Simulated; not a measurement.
Reactions of `O[SiH](O)N[SiH](O)Cl`.

Computed with an electronic-structure code on PBE0-D4/def2-TZVP structures; ΔE is electronic, products minus reactants. CBS: MP2 limit from def2 TZ/QZ plus the TZ coupled-cluster correction, frozen cores. This one scheme is used for every species. Functionals use def2-TZVPP. For Ge outer-core shells are correlated without core-valence functions, which leaves a few kJ/mol of doubt a bond. Scalar relativity is left out up to krypton. Each species was taken in one conformer, which may not be the lowest.

```csv
reaction,r2SCAN-D4 (kJ/mol)
`O[SiH](O)N[SiH](O)Cl` + `C[SiH](O)O` → `C[Si@@H](O)O[Si@H](O)Cl` + `N[SiH](O)O`,-53
`O[SiH](O)N[SiH](O)Cl` + H₂S → `O[SiH](S)Cl` + `N[SiH](O)O`,21
`O[SiH](O)N[SiH](O)Cl` + `N[Si](F)(F)F` → `O[SiH](O)N[Si](F)(F)F` + `N[SiH](O)Cl`,3
`O[SiH](O)N[SiH](O)Cl` + NH₃ → `N[SiH](O)Cl` + `N[SiH](O)O`,17
`O[SiH](O)N[SiH](O)Cl` + CH₃OH → `CO[SiH](O)Cl` + `N[SiH](O)O`,-31
`O[SiH](O)N[SiH](O)Cl` + `C[SiH2]O` → `O[SiH2]C[SiH](O)Cl` + `N[SiH](O)O`,56
`O[SiH](O)N[SiH](O)Cl` + `[OH][GeH2][OH]` → `[OH][GeH2][O][SiH](O)O` + `N[SiH](O)Cl`,-59
`O[SiH](O)N[SiH](O)Cl` + CH₃SH → `CS[SiH](O)O` + `N[SiH](O)Cl`,16
`O[SiH](O)N[SiH](O)Cl` + `CNC` → `CN(C)[SiH](O)O` + `N[SiH](O)Cl`,15
`O[SiH](O)N[SiH](O)Cl` + `[OH][GeH3]` → `O[SiH](Cl)[O][GeH3]` + `N[SiH](O)O`,-48
```

(1) Give the CCSD(T)/CBS values in the same order. (Best estimate.)

Largest T1 diagnostic: 0.012, for `[OH][GeH2][O][SiH](O)O`.

## Answers

(1) The program gave: -53, 24, 3, 17, -31, 55, -60, 19, 14, -51 kJ/mol.

Wall-clock times of runs on species here (3 to 15 atoms): PBE0-D4/def2-TZVPP single point (22 runs), 0.25 to 9.5 s each on 2 to 4 threads, plus one NVIDIA H100 GPU for 6 of the runs; PBE0-D4/def2-TZVP vibrational analysis (14 runs), 2.9 s to 4.2 min each on 2 to 4 threads, plus one NVIDIA H100 GPU for one of the runs. They ran on various AMD EPYC, Arm Neoverse and Intel Xeon processors (where recorded). Some hosts and some GPUs were shared, and the program was a development build.
